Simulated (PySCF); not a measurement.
**Spin states and ions at one geometry of [W(Cp)(CO)2]2+**

PySCF 2.14.0, UKS BP86, W def2-SVP with ECP60, C def2-SVP, H def2-SVP, O def2-SVP; non-relativistic Hamiltonian with scalar-relativistic core potentials where named; density fitting; no spin-orbit coupling; singlets restricted, open shells unrestricted. The geometry is relaxed for charge +2, quartet, vacuum:

```xyz
15

W     0.0000    0.3082   -0.1948
C     0.0000    1.2622    1.9646
C    -1.1700    0.4300    1.8568
C    -0.7274   -0.9136    1.6122
C     0.7274   -0.9136    1.6122
C     1.1700    0.4300    1.8568
H     0.0000    2.3550    2.1204
H    -2.2165    0.7684    1.9362
H    -1.3689   -1.8029    1.4904
H     1.3689   -1.8029    1.4904
H     2.2165    0.7684    1.9362
C     1.7003   -0.1024   -1.4997
O     2.6186   -0.3422   -2.1258
C    -1.7003   -0.1024   -1.4997
O    -2.6186   -0.3422   -2.1258
```

Energies count from the relaxed state; an electron taken off or put on is at rest in vacuum. Charges and spins are Mulliken's.

```
                     state  energy (eV)  spin squared  charge on W1 (e)  spin on W1 (e)  dipole about the centre of mass (D)
charge +2, quartet, vacuum         0.00          3.77              0.79            2.74                                 2.41
charge +2, doublet, vacuum         0.45          1.75              0.78            1.08                                 2.60
charge +3, triplet, vacuum        18.88          2.02              1.03            1.96                                 3.27
charge +3, quintet, vacuum        19.72          6.02              0.93            2.92                                 5.83
charge +1, triplet, vacuum       -12.27          2.01              0.50            1.91                                 2.90
charge +1, quintet, vacuum       -11.53          6.01              0.58            3.22                                 2.67
```

**Question.** What does the state charge +2, sextet, vacuum give?

**Answer.** energy (eV) 3.18, spin squared 8.76, charge on W1 (e) 0.74, spin on W1 (e) 3.53, dipole about the centre of mass (D) 5.69.

With an electron taken off (triplet, the lower of the two states computed) the charges change, summed by element, by W +0.23 e, C +0.29 e, H +0.26 e, O +0.21 e. The vertical ionisation energy is 18.88 eV, against −ε(HOMO) = 16.12 eV over both spins of the relaxed state. The level lies 2.8 eV too high, as is usual for semilocal functionals and global hybrids, which keep a self-interaction error.

With an electron put on (triplet, the lower of the two states computed) the charges change, summed by element, by W -0.29 e, C -0.22 e, H -0.26 e, O -0.22 e. The vertical electron affinity is 12.27 eV, against −ε(LUMO) = 14.81 eV over both spins of the relaxed state.

Open shells may have lower solutions than those found. Strongly mixed with higher spins, so no pure states, and their order against close states isn't settled: charge +2, doublet, vacuum.

No frequency check is given that shows the relaxed geometry to be a minimum.

Run times: 8 timed runs behind this (inputs of 15 atoms) took 28 s to 19 min of wall time each (median 45 s), on 4 threads of Intel Xeon at 2.5 GHz (Skylake/Cascade Lake). The hosts were shared with other jobs.
